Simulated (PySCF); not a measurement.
## Heteronuclear NMR

Bonds (- single, = double, # triple, : aromatic): O1=C2, C2-F3, C2-C4, C4-F5, C4-C6, C6-C7, C7-C8, C8-F9, C8-F10, C8-F11, C7-C12, C12-C4. C6 carries H13, H14; C7 carries H15; C12 carries H16, H17. Stereochemistry as in O=C(F)[C@]1(F)C[C@@H](C(F)(F)F)C1. H13, H17 are cis to C8 on the ring; H14, H16 are trans to C8 on the ring.

PySCF 2.14 calculation with GFN2-xTB geometry and shieldings: GIAO PBE0/pcSseg-1; equivalent nuclei averaged, non-relativistic, no solvent model, a single conformation.

Question: Where does $^{19}$F resonate?

Answer: 
```csv
atoms,environment,σ (ppm),δ (ppm)
F3,fluorine bonded to C,145.4,14.8
F9/F10/F11,fluorine of a CF3 group,264.1,-77.7
F5,fluorine on an sp3 carbon,337.3,-143.7
```

Shieldings were converted by a linear fit to measured shifts: $^{19}$F: δ = 146.13 − 0.903σ +14.6 on sp3 carbon (rms 6.0 ppm, 223 shifts, 7.0 ppm with the 5 outliers that the fit left out vs CFCl3, solution or neat liquid). A few per cent of atoms miss by over 2 rms, more outside the fitted compound classes.

On a 400 MHz spectrometer $^{19}$F resonates near 376.4 MHz, so 1 ppm is 376.4 Hz.

Question: Where does $^{17}$O resonate?

Answer: 
```
atoms      environment  σ (ppm)  δ (ppm)
   O1  carbonyl oxygen   -121.6    377.4
```

Shieldings were converted by a linear fit to measured shifts: $^{17}$O (scatter 10.7 ppm rms, 12.2 ppm with the 3 outliers that the fit left out vs liquid water, solution or neat liquid). Occasional misses reach two or three times the rms, and more in compound classes unlike the fitted ones.

On a 500 MHz spectrometer $^{17}$O resonates near 67.8 MHz, so 1 ppm is 67.8 Hz.

Run time: the PBE0/pcSseg-1 NMR shielding run behind this (17 atoms in its input) took 2.1 min on one thread (processor not recorded).
